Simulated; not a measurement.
Au+, configuration [Xe] 4f14 5d10 (the NIST ground configuration). Calculated with a radial shooting solver on a logarithmic mesh with Libxc functionals: scalar-relativistic Kohn-Sham, LDA (Slater exchange, Perdew-Wang correlation), spin-polarised, spherical densities, point nucleus.

Radial electron density D(r) = 4 pi r^2 rho(r):

| r (bohr) | D(r) (e/bohr) |
|---|---|
| 0.001305 | 15.32 |
| 0.001508 | 18.77 |
| 0.001741 | 22.87 |
| 0.002011 | 27.71 |
| 0.002322 | 33.35 |
| 0.002682 | 39.84 |
| 0.003097 | 47.16 |
| 0.003577 | 55.26 |
| 0.004131 | 64.00 |
| 0.004771 | 73.12 |
| 0.00551 | 82.28 |
| 0.006313 | 90.51 |
| 0.00729 | 98.24 |
| 0.008419 | 104.3 |
| 0.009723 | 108.2 |
| 0.01123 | 109.6 |
| 0.01297 | 108.3 |
| 0.01498 | 105.0 |
| 0.0173 | 100.9 |
| 0.01998 | 97.69 |
| 0.02307 | 97.39 |
| 0.02664 | 101.6 |
| 0.03077 | 110.9 |
| 0.03554 | 123.8 |
| 0.04104 | 137.1 |
| 0.0474 | 146.3 |
| 0.05474 | 147.7 |
| 0.06321 | 140.4 |
| 0.07301 | 128.1 |
| 0.08431 | 117.7 |
| 0.09737 | 115.7 |
| 0.1125 | 123.3 |
| 0.1299 | 134.1 |
| 0.15 | 137.1 |
| 0.1732 | 125.6 |
| 0.2 | 103.2 |
| 0.231 | 82.59 |
| 0.2668 | 75.13 |
| 0.3081 | 80.84 |
| 0.3559 | 88.65 |
| 0.411 | 86.81 |
| 0.4746 | 72.81 |
| 0.5481 | 53.38 |
| 0.628 | 37.79 |
| 0.7253 | 27.93 |
| 0.8376 | 23.41 |
| 0.9673 | 20.74 |
| 1.117 | 17.63 |
| 1.29 | 13.78 |
| 1.49 | 9.888 |
| 1.721 | 6.603 |
| 1.987 | 4.140 |
| 2.295 | 2.431 |
| 2.651 | 1.318 |
| 3.061 | 0.6447 |
| 3.535 | 0.2775 |
| 4.083 | 0.1023 |
| 4.715 | 0.03144 |
| 5.445 | 0.007823 |

D(r) has 4 maxima, at r = 0.0112, 0.0522, 0.144, 0.376 bohr, and minima at 0.0218, 0.0928, 0.267 bohr, inside which lie 1.89, 10.98, 30.07 electrons.

Cost: the run behind this took 0.39 s of wall time on one thread (processor not recorded).
